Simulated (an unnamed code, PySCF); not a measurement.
(3E)-2-fluoropenta-1,3-diene (C5H7F), SMILES C(=C\C(=C)F)/C. Atoms are numbered in the order given.

```xyz
13

C     -0.8438     2.2283     0.0000
C     -0.0784     1.1252     0.0000
F      1.2633     1.2598     0.0000
C     -0.5377    -0.2509     0.0000
C      0.2844    -1.3188     0.0000
C     -0.1638    -2.7396     0.0000
H     -1.9302     2.1341     0.0000
H     -0.3898     3.2206     0.0000
H     -1.6256    -0.3862     0.0000
H      1.3656    -1.1331     0.0000
H      0.2266    -3.2779    -0.8815
H     -1.2606    -2.8269     0.0000
H      0.2266    -3.2779     0.8815
```

Coordinates come from a r2SCAN-D4/def2-SVP optimisation. Other conformers were not sampled.

Two levels are set side by side: PBE-D3(BJ)/def2-SVP (unnamed code) and r2SCAN-D4/def2-SVP (unnamed code). Each level has its own optimised geometry; the coordinates shown are those of the second. Frequencies come from the Hessian of PySCF at each geometry. Differences are taken from unrounded values.

| quantity | r2SCAN-D4 |
|---|---|
| mean bond length (Å) | 1.222 |
| bond C1–C2 (Å) | 1.343 |
| bond C2–F3 (Å) | 1.348 |
| bond C2–C4 (Å) | 1.451 |
| bond C4–C5 (Å) | 1.348 |
| bond C5–C6 (Å) | 1.490 |
| bond C1–H7 (Å) | 1.091 |
| bond C1–H8 (Å) | 1.091 |
| bond C4–H9 (Å) | 1.096 |
| bond C5–H10 (Å) | 1.097 |
| bond C6–H11 (Å) | 1.104 |
| bond C6–H12 (Å) | 1.100 |
| bond C6–H13 (Å) | 1.104 |
| highest harmonic wavenumber (cm⁻¹) | 3293 |
| mean harmonic wavenumber (cm⁻¹) | 1397 |
| zero-point energy (kcal/mol) | 65.92 |

Q: What does PBE-D3(BJ) give, and how far is it from r2SCAN-D4? (Estimate from the structure and the level; the computed values follow.)

A: 
```tsv
quantity	PBE-D3(BJ)	PBE-D3(BJ) minus r2SCAN-D4
mean bond length (Å)	1.229	0.007
bond C1–C2 (Å)	1.350	0.008
bond C2–F3 (Å)	1.355	0.007
bond C2–C4 (Å)	1.456	0.005
bond C4–C5 (Å)	1.354	0.006
bond C5–C6 (Å)	1.494	0.004
bond C1–H7 (Å)	1.098	0.007
bond C1–H8 (Å)	1.098	0.007
bond C4–H9 (Å)	1.103	0.007
bond C5–H10 (Å)	1.104	0.007
bond C6–H11 (Å)	1.112	0.008
bond C6–H12 (Å)	1.108	0.008
bond C6–H13 (Å)	1.112	0.008
highest harmonic wavenumber (cm⁻¹)	3222	-71
mean harmonic wavenumber (cm⁻¹)	1362	-35
zero-point energy (kcal/mol)	64.27	-1.65
```
